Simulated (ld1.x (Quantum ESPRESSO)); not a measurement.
**holmium PAW: all-electron and pseudo phase curves**

```
Element                 : holmium (Ho)
Generator               : ld1.x (Quantum ESPRESSO) 7.5
Type                    : PAW
Functional              : PBE
Relativity              : scalar-relativistic
Frozen core             : [Kr] 4d10 4f10
Valence charge          : 11
Reference configuration : 5s2 5p6 5d1 6s2 6p0
Partial waves           : 5s (bound): rcut 1.60, rcutus 2.10 bohr; 6s (bound): rcut 1.60, rcutus 2.10 bohr; 5p (bound): rcut 1.95, rcutus 2.20 bohr; 6p (bound, empty): rcut 1.95, rcutus 2.20 bohr; 5d (bound): rcut 1.90, rcutus 2.10 bohr; 5d channel at 0.25 Ry: rcut 1.90, rcutus 2.10 bohr
Local potential         : all-electron potential smoothed inside 1.95 bohr (lloc = -1)
Core correction         : a·sin(br)/r model core inside 2.05 bohr
Augmentation charge     : BESSEL, radius 1.60 bohr
```

The phase is arctan(r·u′/u) with u = r·R(r), unwrapped; energies in Ry, scanned from -6 to 5 Ry. A pole is an energy at which the radial function vanishes at the test radius. The pseudo phase is shifted by a multiple of π to meet the all-electron one at the reference energy, and phase errors are pseudo minus all-electron; the curves can meet again beyond the range given. Levels narrower than the energy grid can be missing from the lists of poles.

Problem. For each channel, where are the poles, and over which energies does the pseudopotential scatter like the atom?

Solution.

```csv
channel,radius (bohr),reference energy (Ry),"poles, all-electron","poles, pseudo",unbroken range about the reference energy with phases within 0.05 rad,phase error 1 Ry above the reference energy (rad)
s,2.40,-0.32,-3.82,-3.82,the whole range,+0.001
p,2.40,-0.10,-1.69,-1.69,the whole range,+0.000
d,2.40,-0.16,1.35,1.35,below 4.2,-0.000
```

The ghost test of this file was not conclusive. Its overlap operator is not positive definite in a basis up to 400 Ry (lowest eigenvalue p -0.07), so the file is unfit for use: the generalised eigenproblem breaks down once the basis is large enough, and its test numbers describe a broken file.

Phases in the s channel:

```tsv
E (Ry)	all-electron	pseudo
-6.00	1.359	1.359
-5.74	1.348	1.348
-5.48	1.334	1.334
-5.22	1.316	1.316
-4.96	1.289	1.289
-4.70	1.240	1.240
-4.44	1.116	1.117
-4.18	0.156	0.157
-3.92	-1.476	-1.476
-3.66	-1.644	-1.644
-3.40	-1.705	-1.705
-3.14	-1.740	-1.740
-2.88	-1.766	-1.766
-2.62	-1.789	-1.789
-2.36	-1.810	-1.810
-2.10	-1.833	-1.833
-1.84	-1.857	-1.857
-1.58	-1.884	-1.884
-1.32	-1.916	-1.916
-1.06	-1.955	-1.955
-0.80	-2.003	-2.003
-0.54	-2.066	-2.066
-0.28	-2.152	-2.152
-0.02	-2.273	-2.273
0.24	-2.456	-2.455
0.50	-2.733	-2.732
0.76	-3.123	-3.122
1.02	-3.548	-3.546
1.28	-3.887	-3.884
1.54	-4.114	-4.112
1.80	-4.264	-4.261
2.06	-4.366	-4.364
2.32	-4.439	-4.437
2.58	-4.494	-4.492
2.84	-4.537	-4.535
3.10	-4.571	-4.569
3.36	-4.599	-4.597
3.62	-4.623	-4.621
3.88	-4.644	-4.641
4.14	-4.662	-4.659
4.40	-4.678	-4.675
4.66	-4.693	-4.690
4.92	-4.707	-4.703
```

Timing: the calculation behind this took 2 s of wall time on one thread (processor not recorded).
